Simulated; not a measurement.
Abridged output of a molecular run:

```
Functional definition: HF
1990 factors; integrals over basis functions are off by at most 1.2e-3 eV
mean field evaluation 1: about -11088.9066 eV, gradient 4.7e1 eV
mean field evaluation 2: about -11089.1572 eV, gradient 4.7e1 eV
mean field evaluation 4: about -11094.2504 eV, gradient 5.7e0 eV
mean field evaluation 8: about -11094.3450 eV, gradient 3.9e-1 eV
mean field -11094.34540912 eV, -407.7096737679 hartree, gradient 1.9e-6 eV, S^2 0.000000; 0 other end points of the search recorded, 0 dependent functions left out
8 core orbitals not correlated: weight in the atoms' cores, before any rotation towards them, 1.000 or more for the frozen orbitals, at most 0.000 for the correlated occupied ones
reference -11094.34540912 eV, -407.7096737679 hartree; 21, 21 occupied and 285, 285 virtual orbitals, 1990 factors
second order -30.12227501 eV of doubles, -0.00000000 eV of singles
cycle   1  -30.36750806 eV  change   -2.5e-1 eV  update   1.2e-1
cycle   2  -31.10525997 eV  change   -7.4e-1 eV  update   3.7e-2
cycle   3  -31.27251052 eV  change   -1.7e-1 eV  update   2.0e-2
cycle   4  -31.26361900 eV  change    8.9e-3 eV  update   4.8e-3
cycle   5  -31.26051595 eV  change    3.1e-3 eV  update   2.2e-3
cycle   6  -31.26109141 eV  change   -5.8e-4 eV  update   7.3e-4
cycle   7  -31.26093410 eV  change    1.6e-4 eV  update   3.5e-4
cycle   8  -31.26084786 eV  change    8.6e-5 eV  update   1.1e-4
cycle   9  -31.26089599 eV  change   -4.8e-5 eV  update   4.3e-5
cycle  10  -31.26091039 eV  change   -1.4e-5 eV  update   1.4e-5
perturbative correction -1.10292350 eV, -0.0405316910 hartree
Total energy: -11126.70924301 eV, -408.8990227262 hartree
```

Its atoms:

```xyz
15

C    -1.044    1.521   -1.977
C    -0.041    1.326   -0.864
O    -0.241    0.064   -0.276
Sn    0.909   -0.511    1.218
C     0.165   -2.447    1.679
H    -0.912    2.497   -2.452
H    -0.923    0.745   -2.736
H    -2.062    1.460   -1.586
H     0.980    1.417   -1.270
H    -0.157    2.132   -0.120
H     2.523   -0.497    0.643
H     0.707    0.637    2.476
H     0.716   -2.882    2.514
H    -0.889   -2.372    1.945
H     0.269   -3.090    0.806
```

**Question.** Which basis set was used?
A. def2-TZVPP
B. cc-pV(Q+d)Z
C. cc-pV(D+d)Z
D. def2-SVPD

**Answer.** A. It gives 314 functions.

**Question.** Write the keys of the input that set method, charge and spin (a neutral closed shell needs none for the last two).

**Answer.** 
```yaml
correlation: {method: ccsd_t}
```

Wall-clock time of a run on this molecule (15 atoms): CCSD(T)/def2-TZVPP single point, 18 s. It ran on one NVIDIA H100 GPU, with 2 threads of AMD EPYC 7R13. The host and GPU were shared, so the time is rough. The program was a development build.
